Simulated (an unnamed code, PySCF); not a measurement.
Energy difference R1 + R2 → P1 + P2, each structure at its B3LYP-D3(BJ)/def2-TZVP stationary point, reached from a drawn start (curvature not checked).
P1: H2O (SMILES O), charge 0, multiplicity 1.
R1, H2S (SMILES S) (charge 0, multiplicity 1, Z-matrix in Å and degrees):
```
S
H 1 1.3426
H 1 1.3426 2 92.55
```
R2, ClCuH2O (SMILES O.[Cl][Cu]) (charge 0, multiplicity 1):
```xyz
5

Cl    -3.070     0.000     0.000
Cu    -0.980     0.000     0.000
O      0.980     0.000     0.000
H      1.535    -0.216     0.755
H      1.535     0.216    -0.755
```
P2, ClCuH2S (SMILES S.[Cl][Cu]) (charge 0, multiplicity 1):
```xyz
5

Cl    -3.1018    -0.2589    -0.3013
Cu    -1.0001    -0.2339    -0.2723
S      1.2025    -0.2246    -0.2614
H      1.4497     1.1000    -0.2194
H      1.4497    -0.3826     1.0544
```

P less R. No zero-point or thermal terms; no spin–orbit coupling. One arrangement of each flexible species, with no search for the lowest. No counterpoise correction.

Correlated levels freeze the cores. CBS(a, b) extrapolates the correlation energy as X⁻³ and adds the Hartree–Fock energy of set b.

Codes used: the unnamed code with Gaussian orbitals; PySCF for the D3/D4 terms. All values are computed, each at the level named.

PBE/def2-TZVPPD gives -37.2 kJ/mol for the reaction energy.

Task: Where do these levels fall relative to PBE: PBE-D3(BJ)/def2-TZVPPD, r2SCAN/def2-TZVPPD, B3LYP/def2-TZVPPD, wB97M-V/def2-TZVPPD, B2PLYP/def2-TZVPPD, MP2/CBS(def2-TZVPPD, def2-QZVPPD), CCSD(T)/CBS(def2-TZVPPD, def2-QZVPPD).

Result (each level less PBE): PBE-D3(BJ)/def2-TZVPPD -2.3; r2SCAN/def2-TZVPPD 5.4; B3LYP/def2-TZVPPD 17.9; wB97M-V/def2-TZVPPD 17.9; B2PLYP/def2-TZVPPD 15.5; MP2/CBS(def2-TZVPPD, def2-QZVPPD) 5.6; CCSD(T)/CBS(def2-TZVPPD, def2-QZVPPD) 15.3 kJ/mol. 6 of 7 lie above PBE; the widest gaps are to B3LYP/def2-TZVPPD and wB97M-V/def2-TZVPPD, equal at this precision.
